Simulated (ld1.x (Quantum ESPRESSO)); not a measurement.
## How hard is this rhodium ultrasoft potential?

* Element: Rh
* Generator: ld1.x (Quantum ESPRESSO) 7.5
* Type: ultrasoft
* Functional: PBEsol
* Relativity: scalar-relativistic
* Frozen core: [Kr]
* Valence charge: 9
* Reference configuration: 4d8 5s1 5p0
* Partial waves: 5s (bound): rcut 2.00, rcutus 2.45 bohr; 5s channel at 0.05 Ry: rcut 2.00, rcutus 2.45 bohr; 5p (bound, empty): rcut 2.80, rcutus 3.40 bohr; 5p channel at 0.95 Ry: rcut 2.80, rcutus 3.40 bohr; 4d (bound): rcut 0.85, rcutus 1.20 bohr; 4d channel at 2.05 Ry: rcut 0.85, rcutus 1.20 bohr; 4f channel at 0.05 Ry: rcut 1.95, rcutus 2.55 bohr
* Local potential: all-electron potential smoothed inside 3.10 bohr (lloc = -2)
* Core correction: none
* Augmentation charge: built from norm-conserving waves at rcut, not smoothed further

The pseudo-atom Hamiltonian at the reference potential is diagonalised in spherical Bessel functions j_l(qr) that vanish at 20 bohr, with q² up to the cutoff. All-electron valence levels (Ry): 5s -0.3179, 5p -0.0585, 4d -0.4375.

Question: How do the lowest levels (Ry) of each channel move with the cutoff, and are there ghosts?

Answer:

```
cutoff (Ry)     s #1    s #2     p #1    p #2     d #1    d #2    f #1    f #2  Σ f·Δε (mRy)
          8  -0.3178  0.0109  -0.0584  0.0544   0.0532  0.1177  0.1100  0.2360        3927.0
         12  -0.3179  0.0109  -0.0584  0.0544   0.0415  0.0911  0.1100  0.2360        3832.7
         18  -0.3179  0.0109  -0.0584  0.0544  -0.0397  0.0681  0.1100  0.2360        3183.2
         25  -0.3179  0.0109  -0.0584  0.0544  -0.1633  0.0640  0.1100  0.2360        2194.3
         35  -0.3179  0.0109  -0.0584  0.0544  -0.3346  0.0622  0.1100  0.2360         824.5
         50  -0.3179  0.0109  -0.0584  0.0544  -0.4247  0.0617  0.1100  0.2360         103.7
         60  -0.3179  0.0109  -0.0584  0.0544  -0.4345  0.0617  0.1100  0.2360          24.9
         80  -0.3179  0.0109  -0.0584  0.0544  -0.4373  0.0617  0.1100  0.2360           2.8
        100  -0.3179  0.0109  -0.0584  0.0544  -0.4373  0.0617  0.1100  0.2360           2.2
        120  -0.3179  0.0109  -0.0584  0.0544  -0.4375  0.0617  0.1100  0.2360           0.8
        160  -0.3179  0.0109  -0.0584  0.0544  -0.4376  0.0617  0.1100  0.2360           0.3
        400  -0.3179  0.0109  -0.0584  0.0544  -0.4376  0.0617  0.1100  0.2360           0.0
```

Result: no extra level below or beside the all-electron valence levels (s, p, d, f tested); 10 mRy is reached at 70 Ry and 1 mRy at 120 Ry.

Its largest configuration-test error is -436 meV.

Time and hardware: the calculation behind this took 5 s of wall time on one thread (processor not recorded).
